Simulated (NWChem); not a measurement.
|  | SMILES | formula | geometry optimised at |
|---|---|---|---|
| A | F[Te][SeH] | HTeSeF | PBE-D3(BJ)/def2-SVP |
| B | [OH][Cd][Cl] | CdHOCl | PBE-D3(BJ)/def2-SVP |
| C | [Cl][CdH] | CdHCl | PBE0-D3(BJ)/def2-TZVP |
| D | N[Te]N | N2H4Te | PBE0/def2-SVP |

Question: Rank by vertical ionisation energy (ΔSCF), lowest first, as NWChem gives it at B3LYP/def2-SVP; def2 core potentials past Kr. Flexible species stand in one conformer each, which need not be the lowest.

Answer: D (8.26 eV), A (8.82 eV), B (10.27 eV), C (11.11 eV)
